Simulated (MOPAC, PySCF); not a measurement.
CH5NSi2, SMILES `N=C=[SiH][SiH3]`, neutral singlet in the gas phase. 

Cartesian coordinates (Å):
SMILES: [SiH](=C=N)[SiH3]
```xyz
9

N      2.4496    -0.4282     0.5464
C      1.5181     0.1945     0.1382
Si     0.2240     1.4386    -0.1252
Si    -1.5420    -0.1122     0.1122
H      2.7485    -1.3703     0.3300
H      0.4519     1.5922    -1.5985
H     -1.4160    -0.7586     1.4429
H     -1.6033    -1.1787    -0.9195
H     -2.8309     0.6227     0.0736
```
Charge 0, multiplicity 1.

All levels are single points at this geometry (B3LYP-D3(BJ)/def2-TZVP); Pople sets use spherical d functions. Orbital energies aren't observables, and empty levels follow the basis.

AM1 in MOPAC gives HOMO (eV) = -7.82.

Task: Estimate the HOMO (eV) from each of these levels: B3LYP-D3(BJ)/def2-TZVP in PySCF; B3LYP/6-311+G** in PySCF; B3LYP/LANL2DZ in PySCF; BP86/6-31G* in PySCF; SVWN5/6-31G* in PySCF; HF/6-31G* in PySCF; HF/STO-3G in PySCF; PM6 in MOPAC.

Result: 
| level | HOMO (eV) |
|---|---|
| B3LYP-D3(BJ)/def2-TZVP in PySCF | -6.01 |
| B3LYP/6-311+G** in PySCF | -6.03 |
| B3LYP/LANL2DZ in PySCF | -5.90 |
| BP86/6-31G* in PySCF | -5.26 |
| SVWN5/6-31G* in PySCF | -5.23 |
| HF/6-31G* in PySCF | -7.89 |
| HF/STO-3G in PySCF | -4.72 |
| PM6 in MOPAC | -7.24 |
